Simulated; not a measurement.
Input (MP2/def2-TZVP):

Input:
```yaml
crystal:
  periodic: [false, false, false]
  atoms:
    - {symbol: O, position_ang: [-1.36687604, 0.55831406, -0.03290379]}
    - {symbol: Se, position_ang: [0.00828182, -0.28161326, 0.00618097]}
    - {symbol: O, position_ang: [1.33167830, 0.63854228, 0.00663467]}
basis:
  gaussian:
    orbitals: def2-TZVP
magnetization: {spin_polarized: false}
correlation: {method: mp2, electrons: outside_noble_gas}
relax: {f_tol: 0.003, max_steps: 100}
```

End of the output:

```
780 factors; integrals over basis functions are off by at most 3.3e-4 eV
mean field: 0.28 GiB planned
mean field evaluation 96: about -69376.0683 eV, gradient 1.4e-1 eV
mean field -69376.06847572 eV, -2549.5234916946 hartree, gradient 1.4e-6 eV, S^2 0.000000; 1 other end points of the search recorded, 0 dependent functions left out; unrestricted orbitals would lower it
16 core orbitals not correlated
reference -69376.06847572 eV, -2549.5234916946 hartree; 9, 9 occupied and 85, 85 virtual orbitals, 780 factors
densities: 0.22 GiB planned
second order -18.23033790 eV of doubles, -0.00000000 eV of singles
the calculation of the forces begins
Total energy: -69394.29881362 eV, -2550.1934442553 hartree
Atom 0 at    -1.384259     0.557120    -0.033144 Å, force    -0.000119     0.000006    -0.000002 eV/Å
Atom 1 at     0.008242    -0.280261     0.006151 Å, force     0.000001    -0.000019     0.000000 eV/Å
Atom 2 at     1.349101     0.638383     0.006904 Å, force     0.000118     0.000013     0.000002 eV/Å
Dipole moment:     0.015572    -0.529507     0.011622 e Å
Checks for a lower state left out: cluster_reference
```
